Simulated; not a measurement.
A set of 12 reactions (group exchange), with CCSD(T)/CBS values in kJ/mol:

```json
{"reaction": "`[F][Ge]([SiH3])([SH])[Cl]` + CH₄ → `[CH3][Ge]([F])([SiH3])[Cl]` + H₂S", "ΔE": "55.0"}
{"reaction": "`O[Si](O)(O)O` + `C=COCCCC` → `C=CO[Si](O)(O)O` + `CCCCO`", "ΔE": "29.5"}
{"reaction": "`[NH2][Al]([OH])[F]` + `BC` → `C[BH][Al]([OH])[F]` + NH₃", "ΔE": "110.2"}
{"reaction": "`C[N](C)[AlH][NH2]` + `CS[SiH3]` → `CS[SiH2][AlH][NH2]` + `CNC`", "ΔE": "78.8"}
{"reaction": "`B[Se]CC` + `N=CS` → `CC[Se]C=N` + `BS`", "ΔE": "-4.5"}
{"reaction": "`[NH2][AlH][CH]=O` + `CCN` → `CC(N)C=O` + `[NH2][AlH2]`", "ΔE": "-17.5"}
{"reaction": "`C[SiH2][NH][GeH3]` + SiH₄ → `[SiH3][SiH2][NH][GeH3]` + CH₄", "ΔE": "1.2"}
{"reaction": "`B[Se]CC` + `C=O` → `B[Se]C=O` + `CC`", "ΔE": "-33.9"}
{"reaction": "`O=C=NBCl` + `[SiH3][GeH2][Cl]` → `[SiH3][GeH]([Cl])[BH]Cl` + `N=C=O`", "ΔE": "106.7"}
{"reaction": "`C[CH]1[CH2][AlH]1` + `C=CCCC` → `C=CC(C)CC` + `[CH2]1[CH2][AlH]1`", "ΔE": "-9.7"}
{"reaction": "`OB(F)[SiH2][SiH3]` + `O[SiH2]S` → `O[SiH](S)[SiH2][SiH3]` + `OBF`", "ΔE": "-20.2"}
{"reaction": "`CC(C)[Si]F` + `CCC` → `CC(C)[Si]C(C)C` + H–F", "ΔE": "183.7"}
```

Isolated molecules relaxed with PBE0-D4/def2-TZVP; ΔE leaves out vibrations. CCSD(T)/CBS is the MP2 limit (def2-TZVPP, def2-QZVPP) plus CCSD(T) − MP2 in def2-TZVPP, frozen cores. This one scheme is used for every species. Functionals use def2-TZVPP. B3LYP here is the variant with VWN-RPA as its local correlation; programs differ in this. For Ge, Se outer-core shells are correlated without core-valence functions, which leaves a few kJ/mol of doubt a bond. Scalar relativity is left out up to krypton. One conformer a species, not always the lowest.

Question: Give the mean, mean absolute and largest difference (level minus CCSD(T)/CBS, kJ/mol) for: r2SCAN-D4, PBE0-D4, B3LYP-D4, ωB97X-V, ωB97M-V, B2PLYP, HF/def2-TZVPP, MP2/def2-TZVPP, SCS-MP2/def2-TZVPP, CCSD/def2-TZVPP, CCSD(T)/def2-TZVPP, HF/CBS(def2), MP2/CBS(def2), CCSD/CBS(def2). (Estimate.)

Answer: the program gave:
```tsv
level	mean	mean absolute	largest
r2SCAN-D4	-0.1	5.2	-18.7
PBE0-D4	-3.6	5.5	-15.2
B3LYP-D4	0.8	4.8	11.7
ωB97X-V	0.7	3.0	12.2
ωB97M-V	2.1	3.4	11.2
B2PLYP	3.7	5.8	20.6
HF/def2-TZVPP	9.0	11.4	42.1
MP2/def2-TZVPP	2.0	4.3	10.2
SCS-MP2/def2-TZVPP	3.6	4.5	10.6
CCSD/def2-TZVPP	1.4	2.8	7.0
CCSD(T)/def2-TZVPP	0.0	1.3	2.7
HF/CBS(def2)	9.6	12.1	44.2
MP2/CBS(def2)	2.0	4.0	9.4
CCSD/CBS(def2)	1.3	2.0	6.4
```

The largest T1 diagnostic in the set is 0.018, for `N=C=O` (customary mark 0.02).

CCSD(T)/CBS is a level of theory with its own doubt, and the functionals carry their triple-zeta basis error, so these figures describe this set and don't rank the functionals.

Wall times of runs on species here (2 to 21 atoms): PBE0-D4/def2-TZVPP single point (46 runs), 0.15 to 15 s each on 2 to 4 threads, plus one NVIDIA H100 GPU for 6 of the runs; B97M-V/def2-TZVPP single point (37 runs), 0.45 to 46 s each on 2 to 4 threads, plus one NVIDIA H100 GPU for 2 of the runs; MP2/def2-QZVPP single point (32 runs), 3 to 48 s each on 2 to 4 threads, plus one NVIDIA H100 GPU for 7 of the runs; PBE0-D4/def2-TZVP vibrational analysis (35 runs), 1.2 s to 4.1 min each on 2 to 4 threads, plus one NVIDIA H100 GPU for one of the runs. They ran on various AMD EPYC, Arm Neoverse and Intel Xeon processors (where recorded). Some hosts and some GPUs were shared, and the program was a development build.
